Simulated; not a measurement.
Db III, 103 electrons, occupied as [Rn] 5f14 6d2 7s1.

Method: Dirac Kohn-Sham, PBEsol, spin-unpolarised, spherical densities, point nucleus; open shells fill j = l - 1/2 first; computed with a radial shooting solver on a logarithmic mesh with Libxc functionals.

Energy parts (hartree):
| part | energy |
|---|---|
| total | -39782.9970 |
| kinetic | 53884.2780 |
| electron-nucleus | -107475.7442 |
| Hartree | 14417.2288 |
| exchange-correlation | -608.7596 |

Orbitals (lengths in bohr, moments of r in powers of bohr; r(max) is where P^2 peaks):
| orbital | occ. | eigenvalue (hartree) | <r> | r(max) | <r^4> | small-component weight |
|---|---|---|---|---|---|---|
| 1s1/2 | 2 | -5945.366 | 0.01100 | 0.006167 | 9.209e-08 | 1.76e-01 |
| 2s1/2 | 2 | -1171.892 | 0.04530 | 0.03896 | 0.00001158 | 4.28e-02 |
| 2p1/2 | 2 | -1133.473 | 0.03590 | 0.02652 | 6.333e-06 | 4.29e-02 |
| 2p3/2 | 4 | -854.5605 | 0.04810 | 0.03735 | 0.00001577 | 3.38e-02 |
| 3s1/2 | 2 | -308.2195 | 0.1192 | 0.1113 | 0.0004142 | 1.49e-02 |
| 3p1/2 | 2 | -291.0166 | 0.1111 | 0.1021 | 0.0003429 | 1.49e-02 |
| 3p3/2 | 4 | -224.5538 | 0.1329 | 0.1233 | 0.0006630 | 1.22e-02 |
| 3d3/2 | 4 | -199.3013 | 0.1136 | 0.09370 | 0.0004050 | 1.21e-02 |
| 3d5/2 | 6 | -187.1107 | 0.1198 | 0.09904 | 0.0004825 | 1.15e-02 |
| 4s1/2 | 2 | -84.93173 | 0.2564 | 0.2465 | 0.007933 | 5.68e-03 |
| 4p1/2 | 2 | -76.94750 | 0.2531 | 0.2416 | 0.007833 | 5.57e-03 |
| 4p3/2 | 4 | -58.51018 | 0.2938 | 0.2810 | 0.01393 | 4.54e-03 |
| 4d3/2 | 4 | -46.48270 | 0.2862 | 0.2672 | 0.01358 | 4.31e-03 |
| 4d5/2 | 6 | -43.32790 | 0.2975 | 0.2778 | 0.01570 | 4.09e-03 |
| 4f5/2 | 6 | -27.48227 | 0.2782 | 0.2295 | 0.01375 | 3.74e-03 |
| 4f7/2 | 8 | -26.58127 | 0.2835 | 0.2340 | 0.01472 | 3.65e-03 |
| 5s1/2 | 2 | -20.83403 | 0.5149 | 0.4964 | 0.1228 | 2.05e-03 |
| 5p1/2 | 2 | -17.45877 | 0.5281 | 0.5047 | 0.1392 | 1.94e-03 |
| 5p3/2 | 4 | -12.46417 | 0.6120 | 0.5815 | 0.2511 | 1.53e-03 |
| 5d3/2 | 4 | -7.67124 | 0.6599 | 0.6089 | 0.3641 | 1.30e-03 |
| 5d5/2 | 6 | -6.94668 | 0.6874 | 0.6321 | 0.4296 | 1.21e-03 |
| 6s1/2 | 2 | -3.70452 | 1.110 | 1.022 | 2.707 | 5.26e-04 |
| 6p1/2 | 2 | -2.64023 | 1.218 | 1.095 | 4.090 | 4.34e-04 |
| 6p3/2 | 4 | -1.79847 | 1.479 | 1.309 | 9.044 | 2.92e-04 |
| 5f5/2 | 6 | -1.53843 | 0.8877 | 0.7162 | 1.680 | 7.46e-04 |
| 5f7/2 | 8 | -1.41584 | 0.9140 | 0.7314 | 1.927 | 7.10e-04 |
| 7s1/2 | 1 | -0.75546 | 2.759 | 2.471 | 104.2 | 8.41e-05 |
| 6d3/2 | 2 | -0.70965 | 2.100 | 1.706 | 43.34 | 1.37e-04 |
| 6d5/2 | 0 | -0.65513 | 2.229 | 1.810 | 54.78 | 1.20e-04 |

The highest occupied level is 6d3/2 at -19.310 eV. Summed over all electrons, <r^2> = 59.60 bohr^2, which gives a Langevin (diamagnetic) susceptibility term of -47.2 x 10^-6 cm^3/mol. The density falls to 0.001 e/bohr^3 at r = 4.08 bohr.

Time and hardware: the calculation behind this needed 0.31 s of wall time on one thread (processor not recorded).
